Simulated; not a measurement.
Fr XXXVII, 51 electrons, occupied as [Kr] 4d10 4f5 (the NIST ground configuration).

All-electron calculation, non-relativistic Kohn-Sham, LDA (Slater exchange, Perdew-Wang correlation), spin-unpolarised, spherical densities, point nucleus; relativity is left out, which matters for an element this heavy. Program: a radial shooting solver on a logarithmic mesh with Libxc functionals.

Energy parts (hartree):
total: -21760.0522
kinetic: 21755.2912
electron-nucleus: -49045.0921
Hartree: 5862.6805
exchange-correlation: -332.9318

Orbitals (lengths in bohr, moments of r in powers of bohr):
1s: occ. 2; eigenvalue (hartree) -3333.078; <r^4> 4.115e-07
2s: occ. 2; eigenvalue (hartree) -611.5269; <r^4> 0.00006502
2p: occ. 6; eigenvalue (hartree) -592.2076; <r^4> 0.00004042
3s: occ. 2; eigenvalue (hartree) -186.9695; <r^4> 0.002078
3p: occ. 6; eigenvalue (hartree) -177.7274; <r^4> 0.001809
3d: occ. 10; eigenvalue (hartree) -160.4688; <r^4> 0.001166
4s: occ. 2; eigenvalue (hartree) -77.12081; <r^4> 0.03411
4p: occ. 6; eigenvalue (hartree) -72.92030; <r^4> 0.03424
4d: occ. 10; eigenvalue (hartree) -65.21593; <r^4> 0.03320
4f: occ. 5; eigenvalue (hartree) -55.07830; <r^4> 0.02697

The highest occupied level is 4f at -1498.8 eV. Summed over all electrons, <r^2> = 3.975 bohr^2, which gives a Langevin (diamagnetic) susceptibility term of -3.15 x 10^-6 cm^3/mol. The electron density at the nucleus is 4.734e+05 e/bohr^3.

Run time: the calculation behind this needed 0.12 s of wall time on one thread (processor not recorded).
